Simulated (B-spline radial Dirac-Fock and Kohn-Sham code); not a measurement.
## Scattering functions of Ds⁹²⁺

System: the Ds⁹²⁺ ion, configuration [Ne] 3s2 3p6 (predicted ground configuration).

Input of the calculation (task.json; shells as n, l, electrons):

```json
{"items": [{
  "Z": 110,
  "q": 92,
  "cfg": [[1, 0, 2], [2, 0, 2], [2, 1, 6], [3, 0, 2], [3, 1, 6]],
  "A": 282,
  "rrms": 6.0522,
  "do": ["scatter"],
  "s": [0.0, 0.05, 0.1, 0.15, 0.2, 0.25, 0.3, 0.35, 0.4, 0.45, 0.5, 0.6, 0.7, 0.8, 0.9, 1.0, 1.1, 1.2, 1.4, 1.6, 1.8, 2.0, 2.5, 3.0, 3.5, 4.0, 5.0, 6.0],
  "pz": [0, 0.1, 0.2, 0.3, 0.4, 0.5, 0.6, 0.8, 1.0, 1.2, 1.4, 1.6, 1.8, 2.0, 2.5, 3.0, 4.0, 5.0, 7.0, 10.0, 15.0, 20.0, 30.0, 40.0, 60.0, 100.0],
  "hv_scatter": [2000, 5000, 8047.8, 30000, 100000, 200000, 500000, 1000000]
}]}
```

Command: `python xray_run.py task.json out`

Model: configuration-average Dirac-Fock orbitals. Program: a radial atomic solver. f₀ is the Fourier transform of the spherical electron density, S the Waller-Hartree incoherent function, and s = sin θ/λ. The electron scattering factor follows from the Mott-Bethe formula f_e = 0.023934 Å⁻¹·(Z − f₀)/s².

```csv
s (Å⁻¹),f₀,S,f_e (Å)
0,18.000,0.000,–
0.05,17.998,0.003,880.794
0.1,17.991,0.011,220.215
0.15,17.979,0.025,97.886
0.2,17.962,0.044,55.071
0.25,17.941,0.069,35.253
0.3,17.915,0.099,24.488
0.35,17.885,0.134,17.997
0.4,17.850,0.174,13.785
0.45,17.810,0.220,10.896
0.5,17.766,0.271,8.830
0.6,17.664,0.386,6.139
0.7,17.546,0.521,4.516
0.8,17.411,0.673,3.463
0.9,17.259,0.841,2.740
1,17.093,1.023,2.224
1.1,16.912,1.219,1.841
1.2,16.718,1.427,1.550
1.4,16.292,1.873,1.144
1.6,15.824,2.348,0.880
1.8,15.321,2.842,0.699
2,14.792,3.346,0.570
2.5,13.409,4.597,0.370
3,12.030,5.775,0.261
3.5,10.746,6.847,0.194
4,9.615,7.806,0.150
5,7.880,9.404,0.098
6,6.752,10.619,0.069
```

f₀ starts at the number of electrons, 18, and has fallen to half at s ≈ 4.35 Å⁻¹. The sum of ⟨r²⟩ over the electrons is 0.1284 bohr². For an ion f_e diverges as s goes to zero, because of the net charge.
